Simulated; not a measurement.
All-electron atom: Bi4+ in [Kr] 4d10 4f14 5s2 5p5 5d10 6s1 7s1 (not the ground configuration). All-electron calculation, Dirac Kohn-Sham, PBE, spin-unpolarised, spherical densities, point nucleus; open shells fill j = l - 1/2 first. Program: a radial shooting solver on a logarithmic mesh with Libxc functionals.

Unscreened Slater integrals over Kohn-Sham orbitals (eV). Large and small components are both included. Empty in this configuration: 6p1/2.

F0(7s1/2,7s1/2): 6.5202
F0(7s1/2,6s1/2): 7.9040
G0(7s1/2,6s1/2): 0.49054
F0(7s1/2,5d5/2): 8.3853
G2(7s1/2,5d5/2): 0.51953
F0(7s1/2,5d3/2): 8.4079
G2(7s1/2,5d3/2): 0.49681
F0(7s1/2,6p1/2): 7.7430
G1(7s1/2,6p1/2): 0.80175
F0(6s1/2,6s1/2): 13.010
F0(6s1/2,5d5/2): 15.142
G2(6s1/2,5d5/2): 3.2327
F0(6s1/2,5d3/2): 15.232
G2(6s1/2,5d3/2): 2.9774
F0(6s1/2,6p1/2): 12.212
G1(6s1/2,6p1/2): 8.3239
F0(5d5/2,5d5/2): 20.664
F2(5d5/2,5d5/2): 10.943
F4(5d5/2,5d5/2): 7.3748
F0(5d5/2,5d3/2): 20.956
F2(5d5/2,5d3/2): 11.086
G2(5d5/2,5d3/2): 11.066
G4(5d5/2,5d3/2): 7.4600
F0(5d5/2,6p1/2): 13.801
G3(5d5/2,6p1/2): 1.9840
F0(5d3/2,5d3/2): 21.263
F2(5d3/2,5d3/2): 11.255
F0(5d3/2,6p1/2): 13.869
G1(5d3/2,6p1/2): 2.1270
F0(6p1/2,6p1/2): 11.577

Timing: the run behind this took 0.22 s (wall time) on one thread (processor not recorded).
